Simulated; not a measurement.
The same group exchange along the group B, Ga, In.

Gas-phase electronic energies from the program, PBE0-D4/def2-TZVP geometries. CCSD(T)/CBS is the MP2 limit (def2-TZVPP, def2-QZVPP) plus CCSD(T) − MP2 in def2-TZVPP, frozen cores. This one scheme is used for every species. DFT in def2-TZVPP. Elements past krypton have def2 core potentials. For Ga, In outer-core shells are correlated without core-valence functions, which leaves a few kJ/mol of doubt a bond. Scalar relativity is left out up to krypton. Close contacts that the SMILES don't draw, and that count in the energies: O···B 1.75 Å in `BC(C)=O`.

```tsv
reaction	B97M-V (eV)	ωB97X-V (eV)	ωB97M-V (eV)	CCSD(T)/CBS(def2) (eV)
`BNC` + acetaldehyde → `BC(C)=O` + CH₃NH₂	1.56	1.58	1.58	1.61
`C[NH][GaH2]` + acetaldehyde → `C[C](=O)[GaH2]` + CH₃NH₂	0.77	0.78	0.76	0.80
`C[NH][InH2]` + acetaldehyde → `C[C](=O)[InH2]` + CH₃NH₂	0.44	0.47	0.44	0.50
```

Largest T1 diagnostic: 0.018, for `C[C](=O)[InH2]`.

Wall times of runs on species here: PBE0-D4/def2-TZVP vibrational analysis (8 runs), 21 s to 5.1 min each. They ran on 2 to 4 threads of various Arm Neoverse processors (where recorded). Some shared hosts; development build.
